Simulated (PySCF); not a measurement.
These compounds are isomers of formula C7H9OP.

A. SMILES C/C=C/[P@](C#C)(=O)C=C
B. `C=CP(=O)(C#CC)C=C`
C. `COc1cpccc1C`

Spectrum 1. $^{1}$H NMR (300 MHz, computed): δ 8.44 (m, 1H), 7.86 (m, 1H), 7.70 (m, 1H), 3.82 (s, 3H), 2.34 (s, 3H). $^{13}$C{$^{1}$H} NMR (computed): δ 165.1 (C), 155.8 (CH), 142.6 (CH), 135.3 (C), 133.9 (CH), 53.7 (CH3), 22.0 (CH3).

Spectrum 2. $^{1}$H NMR (300 MHz, computed): δ 7.11 (m, 1H), 6.90 (m, 1H), 6.45 (m, 1H), 6.20 (m, 1H), 5.68 (m, 1H), 2.68 (m, 1H), 2.03 (d, 3H). $^{13}$C{$^{1}$H} NMR (computed): δ 158.0 (CH), 143.8 (CH2), 139.8 (CH), 129.4 (CH), 96.4 (CH), 83.7 (C), 23.0 (CH3).

Spectrum 3. $^{1}$H NMR (300 MHz, computed): δ 6.86 (m, 2H), 6.42 (m, 2H), 6.16 (m, 2H), 1.98 (s, 3H). $^{13}$C{$^{1}$H} NMR (computed): δ 143.4 (CH2), 140.2 (CH), 106.9 (C), 80.4 (C), 5.3 (CH3).

Theory: shielding tensors at PBE0/pcSseg-1 (GIAO), coordinates at the PBE0-D3(BJ)/def2-SVP level, in PySCF 2.14 (relativity neglected, one conformer, fast rotation and ring inversion assumed for equivalent nuclei, no solvent model).

Scale: TMS for $^{1}$H (31.27 ppm), $^{13}$C (184.41 ppm) (reference shieldings calculated alike). Splittings of carbon signals by F and P are missing where no couplings were computed. Where no couplings were computed, multiplicities follow the n + 1 count of equivalent neighbours, and m marks all less simple cases (inequivalent or close neighbours, rings, F or P nearby). Shifts are as computed. Against solution values, carbons near 30 ppm lie about +2 ppm off and those near 130 ppm about +5 ppm. Of 1313 compounds with measured shifts, 239 miss one by over three times the rms of a fit or turn the order of signals round; such compounds aren't used in these exercises.

Task: Match each spectrum to its structure.

Result: 1–C, 2–A, 3–B.

- Spectrum 1 (C): 7 $^{13}$C signals; δC 165.1 is an aromatic carbon bearing oxygen; δC 133.9 is an aromatic CH.
- Spectrum 2 (A): 7 $^{13}$C signals; δC 158.0 is an alkene CH; δC 143.8 is a terminal =CH2 carbon.
- Spectrum 3 (B): 5 $^{13}$C signals; δC 143.4 is a terminal =CH2 carbon; δC 140.2 is an alkene CH.

Cost: 3 timed runs behind this (PBE0/pcSseg-1 NMR shielding; inputs of 18 atoms) took 22 to 45 s of wall time each, on one thread of various AMD EPYC and Arm Neoverse processors. The hosts were shared with other jobs, which can slow a run.
